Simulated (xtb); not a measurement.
OZr, singlet, geometry from GFN2-xTB (such geometries of metal compounds can be far from the true shape).

The xtb input:
```
$ xtb mol.xyz --gfn 1 --chrg 0 --uhf 0 --json

# file mol.xyz
2

Zr    -0.00000000    -0.00000000    -0.29196683
O      0.00000000     0.00000000     1.45983413
```

What does this run give for the dipole moment, partial charges in atom order?


- dipole moment: 10.24 D
- partial charges in atom order: Zr1 0.69, O2 -0.69

GFN1-xTB spreads the two highest electrons evenly over a degenerate pair of orbitals, with no gap. This isn't the closed-shell singlet that is the ground state of ZrO, so these values shouldn't be taken for those of the real molecule.
